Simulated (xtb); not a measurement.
C₂H₆Al₂F₄, singlet, at a GFN2-xTB geometry (such geometries of metal compounds can be far from the true shape).

xtb was given this input:
```
$ xtb mol.xyz --gfn 1 --alpb acetone --json

# file mol.xyz
14

Al     1.25537555    -0.04520550     0.01841484
Al    -1.25542875     0.04521618     0.01430249
C     -0.08384632     1.75854606    -0.19075182
H      0.88234424     2.03687963     0.27891306
H     -0.80184652     2.46316570     0.25456678
H     -0.00085581     2.03168938    -1.24984540
F      1.95803689     0.04930675     1.50313152
F      2.19298523     0.17648401    -1.31401683
C      0.08446437    -1.75867018    -0.18932952
H     -0.88324881    -2.03669797     0.27737232
H      0.80101176    -2.46299805     0.25878191
H      0.00491839    -2.03250526    -1.24850878
F     -1.96291507    -0.04832707     1.49678753
F     -2.18870037    -0.17734453    -1.32102635
```

Problem. What HOMO-LUMO gap does xtb with GFN1-xTB with ALPB(acetone) give?

Solution. 4.17 eV

Problem. What is the computed partial charges in atom order (GFN1-xTB with ALPB(acetone))?

Solution. Al1 0.63, Al2 0.63, C3 -0.21, H4 0.11, H5 0.10, H6 0.09, F7 -0.36, F8 -0.36, C9 -0.21, H10 0.11, H11 0.10, H12 0.09, F13 -0.36, F14 -0.36

Problem. Predict the total energy from GFN1-xTB with ALPB(acetone).

Solution. -61.739088 Ry

Problem. What dipole moment does GFN1-xTB with ALPB(acetone) give?

Solution. 0.70 D
